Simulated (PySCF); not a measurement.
The aim was a calculation of C7H15N2, doublet, at a GFN2-xTB geometry with PBE0/STO-3G run with PySCF.

Input for PySCF:
```python
from pyscf import gto, scf, dft

mol = gto.Mole()
mol.atom = '''
    C    -3.420056   -1.597763    0.176505
    C    -2.006349   -1.160448    0.154906
    N    -1.689458    0.157373    0.059383
    C    -0.426847    0.667147   -0.055032
    C    -0.357716    2.178691   -0.113803
    N     0.549685   -0.161215   -0.113423
    C     1.916861    0.263436   -0.214234
    C     2.547757    0.278647    1.183683
    C     2.650365   -0.734252   -1.112300
    H    -4.078469   -0.777320    0.461459
    H    -3.749026   -1.965708   -0.802994
    H    -3.558447   -2.415351    0.884502
    H    -1.187829   -1.848651    0.088333
    H    -2.457648    0.814580    0.091242
    H     0.304786    2.558323    0.662344
    H    -1.341135    2.623173    0.021313
    H     0.037196    2.498121   -1.078251
    H     2.017641    1.271740   -0.653033
    H     2.460331   -0.707771    1.631512
    H     3.598758    0.550886    1.121283
    H     2.036499    0.993352    1.825346
    H     3.703659   -0.474858   -1.188813
    H     2.555801   -1.733532   -0.697006
    H     2.212193   -0.732842   -2.107306
'''
mol.basis = 'sto-3g'
mol.charge = 0
mol.spin = 1
mol.verbose = 4
mol.build()

mf = dft.UKS(mol)
mf.xc = 'pbe0'
mf.disp = 'd3-bj'
mf.kernel()
mf.analyze()
```

It wrote (shortened):

```
number of NR pGTOs = 180
number of NR cGTOs = 60
basis = sto-3g
ecp = {}

******** <class 'pyscf.dft.uks.UKS'> ********
method = UKS
initial guess = minao
damping factor = 0
level_shift factor = 0
DIIS = <class 'pyscf.scf.diis.CDIIS'>
diis_start_cycle = 1
diis_space = 8
diis_damp = 0
SCF conv_tol = 1e-09
SCF conv_tol_grad = None
SCF max_cycles = 50
direct_scf = True
direct_scf_tol = 1e-13
number electrons alpha = 36  beta = 35
XC library pyscf.dft.libxc version 7.1.2
    S. Lehtola, C. Steigemann, M. J. T. Oliveira, and M. A. L. Marques,  SoftwareX 7, 1–5 (2018)
XC functionals = pbe0
    C. Adamo and V. Barone,  J. Chem. Phys. 110, 6158 (1999)
    M. Ernzerhof and G. E. Scuseria,  J. Chem. Phys. 110, 5029 (1999)
radial grids:
    Treutler-Ahlrichs [JCP 102, 346 (1995); DOI:10.1063/1.469408] (M4) radial grids

becke partition: Becke, JCP 88, 2547 (1988); DOI:10.1063/1.454033
pruning grids: <function nwchem_prune>
grids dens level: 3
symmetrized grids: False
atomic radii adjust function: <function treutler_atomic_radii_adjust>
small_rho_cutoff = 0
Set gradient conv threshold to 3.16228e-05
tot grids = 273752
Traceback (most recent call last):
  File "input.py", line 39, in <module>
  File "<string>", line 2, in kernel
  File "site-packages/pyscf/scf/hf.py", line 2099, in scf
  File "site-packages/pyscf/scf/hf.py", line 133, in kernel
  File "site-packages/pyscf/scf/hf.py", line 311, in energy_tot
  File "site-packages/pyscf/scf/dispersion.py", line 256, in check_disp
ValueError: Unknown dispersion version d3-bj.
```

Q: Why isn't this the intended calculation, and what should change?

A: The dispersion key is misspelt. The program stops before any SCF cycle: `ValueError: Unknown dispersion version d3-bj.`. Mend: drop it, as the mended run does, or spell it d3bj.
```diff
 mf.xc = 'pbe0'
-mf.disp = 'd3-bj'
 mf.kernel()
```
The mended run converges to -380.05230 Eh.
